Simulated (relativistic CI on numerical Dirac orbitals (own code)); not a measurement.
Method of calculation: Dirac-Coulomb-Breit CI, KLI orbitals optimised for each configuration, a model potential for QED, unscaled Slater integrals (own radial code, finite nucleus).

Configurations in the expansion (outside the closed core [Ar] 3d10): 4s2.4p6.4d2, 4s2.4p6.4d.4f, 4s2.4p5.4d3, 4s2.4p5.4d2.4f, 4s.4p6.4d3, 4s.4p6.4d2.4f, 4s2.4p6.4f.5s, 4s2.4p6.4d.5s, 4s2.4p6.4d.5p, 4s2.4p6.4d.5d, 4p6.4d3.4f, 4s2.4p5.4d2.5s, 4s2.4p6.4d.5f, 4s.4p6.4d.4f.5s, 4s2.4p6.4d.5g, 4s2.4p6.5s.5p, 4s2.4p5.4d2.5d, 4s.4p6.4d2.5s, 4s2.4p6.4d.6s, 4s2.4p6.4d.6d, 4s2.4p6.4f2, 4s2.4p5.4f3, 4s.4p6.4f3, 4p6.4d4, 4p5.4d5, 4p5.4d4.4f, 4s2.4p6.4f.5p, 4s2.4p5.4f2.5p, 4s.4p6.4f2.5p, 4s2.4p6.5s2, 4s2.4p5.4f.5s2, 4s.4p6.4f.5s2, 4s2.4p6.5p2, 4s2.4p5.4f.5p2, 4s.4p6.4f.5p2, 4p6.4d3.5s, 4p5.4d4.5s, 4p5.4d3.4f.5s, 4s.4p6.4d.5s2, 4s.4p5.4d.4f.5s2, 4p6.4d.4f.5s2. Double excitations out of closed p, d and f shells are left out; levels of such configurations are missing from the list, as are those of other unlisted configurations, and high levels can miss mixing partners. These lack a partner that the ground configuration has and come out too high: 4s2.4p5.4d2.5s, 4s2.4p5.4d2.5d, 4s.4p6.4d2.5s.

At this charge energies of transitions that change n are usually good to better than 1 %, and those within a shell (Δn = 0) to a few per cent.

Outline of the computed level scheme of Ac LII. Lowest level of each configuration: 4s2.4p6.4d2 3F_2 at 0.000 eV; 4s2.4p5.4d3 3D°_2 at 215.681 eV; 4s2.4p6.4d.4f 3H°_4 at 304.812 eV.

Some strong electric-dipole decays among the lowest 45 levels: 4s2.4p5.4d3 3D°_1 → 4s2.4p6.4d2 3F_2 (7.5e+11 s⁻¹); 4s2.4p5.4d3 3D°_1 → 4s2.4p6.4d2 3F_2 (7.2e+11 s⁻¹); 4s2.4p5.4d3 3F°_2 → 4s2.4p6.4d2 3F_2 (4.7e+11 s⁻¹); 4s2.4p5.4d3 3D°_1 → 4s2.4p6.4d2 3P_0 (3.6e+11 s⁻¹); 4s2.4p5.4d3 3G°_3 → 4s2.4p6.4d2 3F_2 (3.4e+11 s⁻¹); 4s2.4p5.4d3 3D°_1 → 4s2.4p6.4d2 3P_0 (8.9e+10 s⁻¹); 4s2.4p5.4d3 3P°_2 → 4s2.4p6.4d2 3F_2 (8.0e+10 s⁻¹); 4s2.4p5.4d3 3D°_2 → 4s2.4p6.4d2 3F_2 (1.2e+10 s⁻¹).

LS names give the leading component of a level, which can be under half, so a name can repeat, a term be missing and a line seem to break the LS rules.

Cost: the run behind this needed 14 s on one thread of Intel Xeon Platinum 8375C (Ice Lake). The host was shared with other jobs, which can slow a run.
